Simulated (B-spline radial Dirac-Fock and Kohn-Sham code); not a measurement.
## Nb³⁺: photoemission with 5360 eV photons

System: Nb³⁺ in the configuration [Kr] 4d2.

These are calculated numbers from a radial atomic solver; the model is Dirac-Hartree-Slater photoionisation with all multipoles and Dirac-Fock thresholds. The asymmetry parameter β is from the dipole term alone. Kinetic energies are from the vacuum level. Open shells are spread statistically over j, without multiplet splitting.

| subshell | electrons | binding (eV) | kinetic (eV) | σ (kb) | β |
| --- | --- | --- | --- | --- | --- |
| L1 (2s) | 2 | 2744.5 | 2615.5 | 14.9 | 2.00 |
| L2 (2p1/2) | 2 | 2506.8 | 2853.2 | 14.3 | 1.41 |
| L3 (2p3/2) | 4 | 2412.5 | 2947.5 | 25.9 | 1.45 |
| M1 (3s) | 2 | 512.0 | 4848.0 | 2.75 | 2.00 |
| M2 (3p1/2) | 2 | 421.9 | 4938.1 | 1.96 | 1.36 |
| M3 (3p3/2) | 4 | 406.2 | 4953.8 | 3.55 | 1.40 |
| M4 (3d3/2) | 4 | 247.4 | 5112.6 | 0.552 | 0.80 |
| M5 (3d5/2) | 6 | 244.7 | 5115.3 | 0.782 | 0.77 |
| N1 (4s) | 2 | 101.8 | 5258.2 | 0.473 | 2.00 |
| N2 (4p1/2) | 2 | 73.67 | 5286.3 | 0.282 | 1.35 |
| N3 (4p3/2) | 4 | 71.46 | 5288.5 | 0.511 | 1.38 |
| N4 (4d3/2) | 0.8 | 35.92 | 5324.1 | 0.0102 | 0.78 |
| N5 (4d5/2) | 1.2 | 35.72 | 5324.3 | 0.0145 | 0.75 |

Branching ratios of the spin-orbit partners (statistical value in brackets): 2p 1.81 (2.00), 3p 1.82 (2.00), 3d 1.42 (1.50), 4p 1.81 (2.00), 4d 1.41 (1.50).

Run: 2.7 s of CPU time on 1 thread of Intel(R) Xeon(R) 6975P-C (shared host), peak memory 0.41 GiB.
